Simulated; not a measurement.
Geometry optimisation, DFT PBE-D3(BJ), scalar-relativistic, plane waves, PAW.

Input:

```yaml
crystal:
  lattice:
    - [7.67918, 0.0, 0.0]
    - [0.0, 15.358359, 0.0]
    - [0.0, 0.0, 19.219735]
  atoms:
    - { symbol: H, position: [0.409392, 0.0, 0.0520299] }
    - { symbol: H, position: [0.090608, 0.0, 0.0520299] }
    - { symbol: H, position: [0.909392, 0.0, 0.0520299] }
    - { symbol: H, position: [0.590608, 0.0, 0.0520299] }
    - { symbol: H, position: [0.409392, 0.25, 0.0520299] }
    - { symbol: H, position: [0.090608, 0.25, 0.0520299] }
    - { symbol: H, position: [0.909392, 0.25, 0.0520299] }
    - { symbol: H, position: [0.590608, 0.25, 0.0520299] }
    - { symbol: H, position: [0.409392, 0.5, 0.0520299] }
    - { symbol: H, position: [0.090608, 0.5, 0.0520299] }
    - { symbol: H, position: [0.909392, 0.5, 0.0520299] }
    - { symbol: H, position: [0.590608, 0.5, 0.0520299] }
    - { symbol: H, position: [0.409392, 0.75, 0.0520299] }
    - { symbol: H, position: [0.090608, 0.75, 0.0520299] }
    - { symbol: H, position: [0.909392, 0.75, 0.0520299] }
    - { symbol: H, position: [0.590608, 0.75, 0.0520299] }
    - { symbol: Si, position: [0.25, 0.0, 0.0970617] }
    - { symbol: Si, position: [0.75, 0.0, 0.0970617] }
    - { symbol: Si, position: [0.25, 0.25, 0.0970617] }
    - { symbol: Si, position: [0.75, 0.25, 0.0970617] }
    - { symbol: Si, position: [0.25, 0.5, 0.0970617] }
    - { symbol: Si, position: [0.75, 0.5, 0.0970617] }
    - { symbol: Si, position: [0.25, 0.75, 0.0970617] }
    - { symbol: Si, position: [0.75, 0.75, 0.0970617] }
    - { symbol: Si, position: [0.25, 0.125, 0.1676922] }
    - { symbol: Si, position: [0.75, 0.125, 0.1676922] }
    - { symbol: Si, position: [0.25, 0.375, 0.1676922] }
    - { symbol: Si, position: [0.75, 0.375, 0.1676922] }
    - { symbol: Si, position: [0.25, 0.625, 0.1676922] }
    - { symbol: Si, position: [0.75, 0.625, 0.1676922] }
    - { symbol: Si, position: [0.25, 0.875, 0.1676922] }
    - { symbol: Si, position: [0.75, 0.875, 0.1676922] }
    - { symbol: Si, position: [0.0, 0.125, 0.2383227] }
    - { symbol: Si, position: [0.5, 0.125, 0.2383227] }
    - { symbol: Si, position: [0.0, 0.375, 0.2383227] }
    - { symbol: Si, position: [0.5, 0.375, 0.2383227] }
    - { symbol: Si, position: [0.0, 0.625, 0.2383227] }
    - { symbol: Si, position: [0.5, 0.625, 0.2383227] }
    - { symbol: Si, position: [0.0, 0.875, 0.2383227] }
    - { symbol: Si, position: [0.5, 0.875, 0.2383227] }
    - { symbol: Si, position: [0.0, 0.0, 0.3089533] }
    - { symbol: Si, position: [0.5, 0.0, 0.3089533] }
    - { symbol: Si, position: [0.0, 0.25, 0.3089533] }
    - { symbol: Si, position: [0.5, 0.25, 0.3089533] }
    - { symbol: Si, position: [0.0, 0.5, 0.3089533] }
    - { symbol: Si, position: [0.5, 0.5, 0.3089533] }
    - { symbol: Si, position: [0.0, 0.75, 0.3089533] }
    - { symbol: Si, position: [0.5, 0.75, 0.3089533] }
    - { symbol: Si, position: [0.25, 0.0484534, 0.3743808] }
    - { symbol: Si, position: [0.75, 0.0484534, 0.3743808] }
    - { symbol: Si, position: [0.25, 0.2015466, 0.3743808] }
    - { symbol: Si, position: [0.75, 0.2015466, 0.3743808] }
    - { symbol: Si, position: [0.25, 0.5484534, 0.3743808] }
    - { symbol: Si, position: [0.75, 0.5484534, 0.3743808] }
    - { symbol: Si, position: [0.25, 0.7015466, 0.3743808] }
    - { symbol: Si, position: [0.75, 0.7015466, 0.3743808] }
    - { symbol: Cl, position: [0.75, -0.0006211, 0.4797015] }
    - { symbol: Cl, position: [0.25, 0.2506211, 0.4797015] }
    - { symbol: Cl, position: [0.75, 0.2506211, 0.4797015] }
    - { symbol: Cl, position: [0.25, 0.4993789, 0.4797015] }
    - { symbol: Cl, position: [0.75, 0.4993789, 0.4797015] }
    - { symbol: Cl, position: [0.25, 0.7506211, 0.4797015] }
    - { symbol: Cl, position: [0.75, 0.7506211, 0.4797015] }
    - { symbol: Cl, position: [0.5009254, 0.4958507, 0.5244471] }
basis:
  ecutwfc: 420.0
kpoints:
  mp_grid: { grid: [2, 1, 1] }
hamiltonian:
  xc: pbe
  dispersion: d3bj
  pseudopotentials: { kind: paw, paw: { folder: soft_1 } }
scf:
  occupations: { method: fermi_dirac, width: 0.02 }
  lower_state_search: "off"
relax:
  f_tol: 0.03
  max_steps: 60
  adjacent_minimum: "off"
  constraints:
    - { sites: [0, 1, 2, 3, 4, 5, 6, 7, 8, 9, 10, 11, 12, 13, 14, 15, 16, 17, 18, 19, 20, 21, 22, 23] }
```

Run as:

```bash
$ dft run input.yaml --threads 4 --pin off --max-ram 10240MiB --backend cpu --events-out ev --progress --plain --runs-dir out
```

**Question.** Where does it end, and by what steps?

**Answer.** It converged. The force dipped under the threshold on the way, but the program's further checks kept it going. Limits of this set-up: coarse k mesh, thin slab, slab without dipole correction, a typed lattice constant that wasn't relaxed here. After 46 steps the energy has fallen by 7.903 eV; Cl60 moved furthest, 3.85 Å. Parted: Si51–Cl58 (2.16 → 3.68 Å), Si53–Cl60 (2.16 → 4.96 Å), Cl60–Cl64 (2.11 → 3.87 Å), Cl61–Cl64 (2.10 → 3.84 Å). Joined: Si49–Cl58 (3.71 → 2.07 Å), Si51–Cl60 (5.00 → 2.07 Å), Si53–Cl64 (3.56 → 2.07 Å).

| step | energy less start (eV) | largest force component (eV/Å) | accepted |
| --- | --- | --- | --- |
| 0 | 0.0000 | 5.092 | yes |
| 2 | -3.2971 | 1.277 | yes |
| 4 | -3.6916 | 0.148 | yes |
| 6 | -3.7543 | 0.109 | yes |
| 8 | -3.7936 | 0.061 | yes |
| 10 | -3.8830 | 0.286 | yes |
| 12 | -4.2626 | 0.535 | yes |
| 14 | -4.8433 | 0.447 | yes |
| 16 | -5.0249 | 0.458 | yes |
| 18 | -5.1737 | 0.272 | yes |
| 20 | -5.2468 | 0.185 | yes |
| 22 | -5.2930 | 0.215 | yes |
| 24 | -5.3975 | 0.253 | yes |
| 26 | -5.5428 | 0.574 | yes |
| 28 | -5.8693 | 0.450 | yes |
| 30 | -5.9813 | 0.827 | yes |
| 32 | -6.0872 | 0.218 | yes |
| 34 | -6.2020 | 0.399 | yes |
| 36 | -6.5393 | 0.829 | yes |
| 38 | -7.1425 | 0.840 | yes |
| 40 | -7.6160 | 0.456 | yes |
| 42 | -7.7989 | 0.564 | yes |
| 44 | -7.9018 | 0.018 | yes |
| 46 | -7.9026 | 0.008 | yes |

```xyz
64
Lattice="7.6792 0.0000 0.0000 0.0000 15.3584 0.0000 0.0000 0.0000 19.2197" Properties=species:S:1:pos:R:3
H 3.144 0.000 1.000
H 0.696 0.000 1.000
H 6.983 0.000 1.000
H 4.535 0.000 1.000
H 3.144 3.840 1.000
H 0.696 3.840 1.000
H 6.983 3.840 1.000
H 4.535 3.840 1.000
H 3.144 7.679 1.000
H 0.696 7.679 1.000
H 6.983 7.679 1.000
H 4.535 7.679 1.000
H 3.144 11.519 1.000
H 0.696 11.519 1.000
H 6.983 11.519 1.000
H 4.535 11.519 1.000
Si 1.920 0.000 1.865
Si 5.759 0.000 1.865
Si 1.920 3.840 1.865
Si 5.759 3.840 1.865
Si 1.920 7.679 1.865
Si 5.759 7.679 1.865
Si 1.920 11.519 1.865
Si 5.759 11.519 1.865
Si 1.920 1.920 3.156
Si 5.760 1.920 3.157
Si 1.920 5.759 3.262
Si 5.759 5.760 3.262
Si 1.920 9.599 3.157
Si 5.760 9.599 3.157
Si 1.920 13.438 3.262
Si 5.759 13.439 3.262
Si 0.001 1.920 4.466
Si 3.840 1.920 4.466
Si 0.000 5.760 4.657
Si 3.839 5.760 4.657
Si 0.000 9.600 4.467
Si 3.840 9.600 4.466
Si 0.000 13.438 4.657
Si 3.840 13.438 4.657
Si 0.000 0.079 5.921
Si 3.839 0.078 5.921
Si 0.000 3.761 5.922
Si 3.839 3.762 5.922
Si 0.000 7.758 5.921
Si 3.839 7.759 5.921
Si -0.001 11.440 5.923
Si 3.840 11.441 5.923
Si 1.919 0.707 7.123
Si 5.759 0.705 7.123
Si 1.919 3.132 7.122
Si 5.759 3.130 7.123
Si 1.920 8.388 7.122
Si 5.759 8.386 7.122
Si 1.920 10.812 7.123
Si 5.759 10.811 7.124
Cl 5.759 0.009 9.074
Cl 1.920 0.007 9.073
Cl 5.759 3.822 9.075
Cl 1.920 3.826 9.075
Cl 5.761 7.689 9.073
Cl 1.920 11.512 9.073
Cl 5.759 11.505 9.077
Cl 1.918 7.692 9.074
```

Whether the end is a true minimum wasn't checked by a vibrational analysis.

The run took 12 min on 4 threads of Arm Neoverse V1, with other jobs on the host, peak memory 4.1 GiB.
